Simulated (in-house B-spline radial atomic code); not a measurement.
**Ionising Es³⁺ with different functionals**

Computed with an all-electron radial atomic-structure program (B-spline basis): four-component Dirac-Coulomb Hamiltonian, Fermi nucleus of rms radius 5.85048 fm, spin-restricted, spherical fractional occupations for the functionals. The ionisation energy is the difference of two self-consistent energies, [Rn] 5f10 → [Rn] 5f9, without Breit or QED terms; ε is the level of the shell that loses the electron (mean over j). The electron is taken from both j subshells in proportion to 2j + 1, so the result is a j average, not the step between ground levels.

Hybrids are left out here: with spherical fractional occupations of an open shell their exact exchange keeps a self-interaction that integer-occupation calculations don't have.

| method | rung | ΔSCF (eV) | -ε(5f) (eV) |
| --- | --- | --- | --- |
| LDA VWN5 | LDA | ? | ? |
| relativistic LDA | LDA | 42.04 | 34.00 |
| LDA PW92 | LDA | 41.86 | 33.82 |
| LDA exchange-only | LDA | 40.09 | 32.11 |
| PBE | GGA | 41.59 | 33.56 |
| PBEsol | GGA | 41.62 | 33.59 |
| BLYP | GGA | 41.36 | 33.35 |
| RPBE | GGA | ? | ? |
| PW91 | GGA | 41.67 | 33.63 |
| BP86 | GGA | 41.68 | 33.64 |
| AM05 | GGA | 41.64 | 33.60 |
| OLYP | GGA | 41.93 | 33.84 |

(1) What does LDA VWN5 give?

(2) What does RPBE give?

(3) How do they compare with the NIST value?

Answers

(1) ΔSCF 41.86 eV, and -ε(5f) = 33.83 eV.

(2) ΔSCF 41.53 eV, and -ε(5f) = 33.50 eV.

(3) NIST lists 38.8 eV ± 0.4 (semi-empirical, ground level to ground level). Errors run from +1.29 to +3.24 eV. The correlated functionals all miss on the same side by more than they spread, so the cause is common to them (Breit-QED terms, spin polarisation, the choice among j levels, multiplet and fine-structure energies, or a listed next ion that isn't the cheapest removal here) and closeness doesn't rank the functionals.

Cost: 12 timed runs behind this took 4.1 to 4.7 s of wall time each (median 4.5 s), on one thread (processor not recorded).
